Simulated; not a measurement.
Consider the formal exchange of groups at a B–Sn bond: `[BH2][SnH]([OH])[F]` + `CC[SiH2]C` → `B[SiH](C)CC` + `[OH][SnH2][F]`.

Gas-phase electronic energies from the program, PBE0-D4/def2-TZVP geometries. CCSD(T)/CBS is the MP2 limit (def2-TZVPP, def2-QZVPP) plus CCSD(T) − MP2 in def2-TZVPP, frozen cores. Functionals use def2-TZVPP. B3LYP here is the variant with VWN-RPA as its local correlation; programs differ in this. def2 core potentials past Kr. For Sn outer-core shells are correlated without core-valence functions, which leaves a few kJ/mol of doubt a bond. Each species was taken in one conformer, which may not be the lowest.

| species | B3LYP energy (Eh) |
| --- | --- |
| `[BH2][SnH]([OH])[F]` | -416.79832 |
| `CC[SiH2]C` | -409.93115 |
| `B[SiH](C)CC` | -435.35667 |
| `[OH][SnH2][F]` | -391.36373 |

**Question.** Work out ΔE.

**Answer.** ΔE = (-435.35667) + (-391.36373) − (-416.79832) − (-409.93115) = 0.00907 Eh = +23.8 kJ/mol. CCSD(T)/CBS gives +23.8 kJ/mol.

Largest T1 diagnostic among the species: 0.014.

Wall times of runs on species here (6 to 16 atoms): PBE0-D4/def2-TZVPP single point (4 runs), 1.6 to 3.6 s each; PBE0-D4/def2-TZVP vibrational analysis (3 runs), 45 s to 1.9 min each. They ran on 2 to 4 threads of various AMD EPYC, Arm Neoverse and Intel Xeon processors. The hosts were shared with other jobs. The program was a development build.
